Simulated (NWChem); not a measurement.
|  | SMILES | formula | geometry optimised at |
|---|---|---|---|
| A | [In]([OH])([F])[Br] | InHOBrF | PBE-D3(BJ)/def2-SVP |
| B | C=C=CB(F)F | C3H3BF2 | PBE-D3(BJ)/def2-SVP |
| C | [NH2][Ti](=[NH])[F] | TiN2H3F | PBE0/def2-SVP |
| D | [F][In]([SiH3])[SiH3] | InSi2H6F | PBE0/def2-SVP |

Task: Rank by dipole moment, lowest first, as NWChem gives it at B3PW91/def2-SVP; def2 core potentials past Kr. Flexible species stand in one conformer each, which need not be the lowest.

Result: A (1.10 D), C (1.71 D), B (2.18 D), D (2.85 D)
